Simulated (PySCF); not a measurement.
Compound: [(Me)2Al]2S, C4H12Al2S.
Structure used (PBE0-D3(BJ)/def2-SVP), in Å, numbered top down from 1:
```xyz
19
C4H12Al2S angstrom
Al    -1.0415   -1.4649    0.1197
C     -2.3448   -2.7996   -0.4573
C     -1.1112   -0.6701    1.9061
S      0.5268   -0.9826   -1.3462
Al     1.3029    0.9881   -0.7662
C      0.2805    2.2457    0.3302
C      3.0635    1.4175   -1.4937
H     -2.9913   -3.1497    0.3629
H     -1.8479   -3.6773   -0.9021
H     -2.9992   -2.3829   -1.2424
H     -1.9735    0.0141    1.9942
H     -0.2140   -0.1042    2.1972
H     -1.2716   -1.4652    2.6548
H      0.3380    3.2554   -0.1118
H     -0.7819    1.9873    0.4523
H      0.7165    2.3252    1.3416
H      3.3979    2.4394   -1.2553
H      3.8201    0.7133   -1.1083
H      3.0679    1.3039   -2.5910
```

The closed-shell ground state was solved at several levels (PySCF, density fitting, gas phase, non-relativistic).

```json
{"level": "B3LYP/pcSseg-1 (pcSseg-2 on Al)", "basis functions": "238", "total energy (Eh)": "-1042.8919", "HOMO (eV)": "-7.08", "LUMO (eV)": "-0.97", "gap (eV)": "6.11", "dipole (D)": "1.75"}
{"level": "PBE0/pcSseg-1 (pcSseg-2 on Al)", "basis functions": "238", "total energy (Eh)": "-1042.2462", "HOMO (eV)": "-7.34", "LUMO (eV)": "-0.80", "gap (eV)": "6.54", "dipole (D)": "1.82"}
{"level": "PBE/pcSseg-1 (pcSseg-2 on Al)", "basis functions": "238", "total energy (Eh)": "-1042.1367", "HOMO (eV)": "-6.17", "LUMO (eV)": "-1.54", "gap (eV)": "4.63", "dipole (D)": "1.72"}
```

(1) Estimate the row for B3LYP/def2-SVPD, a basis of 251 functions; the other rows only guide the guess.

(2) Over all these levels, which gives the widest orbital gap and which the narrowest?

(3) In the pcSseg-1 (pcSseg-2 on Al) basis, how does the gap go with the fixed share of exact exchange?

(4) How far do the dipole and the HOMO energy spread over the levels?

Results:

(1) Total energy -1042.5118 Eh, HOMO -7.09 eV, LUMO -0.98 eV, gap 6.11 eV, dipole 1.62 D.

(2) PBE0/pcSseg-1 (pcSseg-2 on Al) (global hybrid, 25 % exact exchange) has the widest, 6.54 eV, and PBE/pcSseg-1 (pcSseg-2 on Al) (GGA) the narrowest, 4.63 eV. The two share the basis. From the narrowest to the widest the HOMO moves by -1.17 eV and the LUMO by +0.74 eV.

(3) PBE (0 %) 4.63 eV; B3LYP (20 %) 6.11 eV; PBE0 (25 %) 6.54 eV. Each rise in the share widens the gap here.

(4) The dipole runs from 1.62 to 1.82 D (mean 1.72 D) and the HOMO from -7.34 to -6.17 eV.

One conformer stands for the species.

Wall times with 19 atoms in the input: B3LYP/pcSseg-1 Al:pcSseg-2 NMR shielding, 37 s; PBE/pcSseg-1 Al:pcSseg-2 NMR shielding, 51 s; PBE0/pcSseg-1 Al:pcSseg-2 NMR shielding, 53 s; TDDFT B3LYP/def2-SVPD, 70 s. They ran on one thread of Arm Neoverse V1. The times give a sense of scale, and aren't a controlled comparison. The hosts were shared, so the times are rough.
